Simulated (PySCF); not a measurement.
Species: ZrCp2Cl2, C10H10Cl2Zr (singlet state).
Cartesian coordinates in Å at the PBE0-D3(BJ)/def2-SVP level; atoms count from 1:
```xyz
23
C10H10Cl2Zr angstrom
Zr     0.681   -0.035   -0.001
C     -1.337    0.230    1.470
C     -0.412    1.216    1.878
C      0.702    0.556    2.463
C      0.472   -0.830    2.396
C     -0.778   -1.041    1.759
H     -2.308    0.412    1.014
H     -0.530    2.294    1.771
H      1.595    1.042    2.852
H      1.157   -1.609    2.725
H     -1.238   -2.008    1.557
C     -1.205   -0.610   -1.534
C     -0.057   -1.184   -2.121
C      0.805   -0.133   -2.521
C      0.174    1.093   -2.210
C     -1.059    0.806   -1.583
H     -2.060   -1.154   -1.135
H      0.152   -2.248   -2.214
H      1.791   -0.251   -2.966
H      0.590    2.084   -2.378
H     -1.782    1.541   -1.232
Cl     2.313    1.742   -0.007
Cl     2.193   -1.923   -0.004
```

Computed, not measured: PySCF, PBE0-D3(BJ)/def2-SVP geometry optimisation, gas phase, def2 core potentials past Kr.

Question: Which atoms are bound to Zr1, and at what distances?

Answer: 12 atoms: Cl22 2.412 Å, Cl23 2.419 Å, C16 2.497 Å, C6 2.498 Å, C12 2.498 Å, C3 2.509 Å, C2 2.511 Å, C13 2.522 Å, C14 2.525 Å, C15 2.531 Å, C4 2.534 Å, C5 2.535 Å. The nearest atom not counted as bound is H11, at 3.16 Å (others tie with it).

Question: List the angles at Zr1, the widest 15.

Answer: 
```json
{"angle": "C4–Zr1–C14", "degrees": "168.3", "distance of the outer atoms (Å)": "5.03"}
{"angle": "C5–Zr1–C15", "degrees": "161.6", "distance of the outer atoms (Å)": "5.00"}
{"angle": "C5–Zr1–C14", "degrees": "159.3", "distance of the outer atoms (Å)": "4.98"}
{"angle": "C4–Zr1–C13", "degrees": "157.8", "distance of the outer atoms (Å)": "4.96"}
{"angle": "C3–Zr1–C14", "degrees": "142.1", "distance of the outer atoms (Å)": "4.76"}
{"angle": "C4–Zr1–C15", "degrees": "138.3", "distance of the outer atoms (Å)": "4.73"}
{"angle": "C3–Zr1–C13", "degrees": "136.8", "distance of the outer atoms (Å)": "4.68"}
{"angle": "C6–Zr1–C14", "degrees": "135.7", "distance of the outer atoms (Å)": "4.65"}
{"angle": "C16–Zr1–Cl23", "degrees": "134.2", "distance of the outer atoms (Å)": "4.53"}
{"angle": "C6–Zr1–Cl22", "degrees": "133.9", "distance of the outer atoms (Å)": "4.52"}
{"angle": "C12–Zr1–Cl22", "degrees": "132.8", "distance of the outer atoms (Å)": "4.50"}
{"angle": "C6–Zr1–C15", "degrees": "132.6", "distance of the outer atoms (Å)": "4.61"}
{"angle": "C3–Zr1–Cl23", "degrees": "131.5", "distance of the outer atoms (Å)": "4.49"}
{"angle": "C4–Zr1–C12", "degrees": "131.1", "distance of the outer atoms (Å)": "4.58"}
{"angle": "C5–Zr1–C16", "degrees": "130.4", "distance of the outer atoms (Å)": "4.57"}
```

Question: Describe the arrangement about Zr1 in numbers.

Answer: Angles from 32.2° to 168.3°. Some of the bound atoms are bonded to each other. The Zr–C distances aren't all alike: 2.497 to 2.535 Å.

Question: What are the other bond lengths?

Answer: C2–C3 and 4 like bonds 1.411 Å; C2–C6 and 4 like bonds 1.420 Å. (A selection.)

Question: Give some angles away from the centre.

Answer: Zr1–C2–C3 73.6°, C3–C2–C6 108.0°, Zr1–C3–C4 74.6°, Zr1–C5–C6 72.2°.

Question: What are the rotational constants (commonest isotopes, rigid rotor)?

Answer: A = 692.6, B = 569.5, C = 549.1 MHz: an asymmetric top.

Point group: near Cs, missed by 0.40 Å at most; the miss may be what the optimiser left on a soft mode. Charge 0, singlet. PBE0-D3(BJ)/def2-SVP frequencies: not computed here.

On Intel Xeon Platinum 8488C, 2 threads (shared host), this took 10 min wall, 23 min CPU and 1.8 GiB of memory at its peak. These figures are those of the optimisation.
